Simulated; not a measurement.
Values are calculated unless marked as measured or tabulated.
Kinetic energies: the exact non-interacting value of the Kohn-Sham orbitals and orbital-free approximations, as 100 (|E| - |E exact|)/|E exact|, negative where the magnitude is too small. Species: Tc [Kr] 4d5 5s2; S+ [Ne] 3s2 3p3. Code: a radial shooting solver on a logarithmic mesh with Libxc functionals. Model: non-relativistic Kohn-Sham, exchange-only PBE, spin-polarised, spherical densities, point nucleus. Every spin shell is full or empty, so the densities are truly spherical. Functionals are evaluated on that one density, not self-consistently.

functional            Tc       S+
exact (hartree)  4204.26  397.029
Thomas-Fermi       -5.53    -7.27
TF + vW           +38.17   +53.55
TF + vW/9          -0.68    -0.51
APBEK              +0.14    +0.31
revAPBEK           +0.34    +0.67
Perdew 92          -0.67    -0.49
Pearson            -0.96    -1.54
Ernzerhof          -0.37    +0.12

Cost: of two timed runs behind this, the shorter took 0.19 s of wall time and the longer 0.3 s, on one thread (processor not recorded).
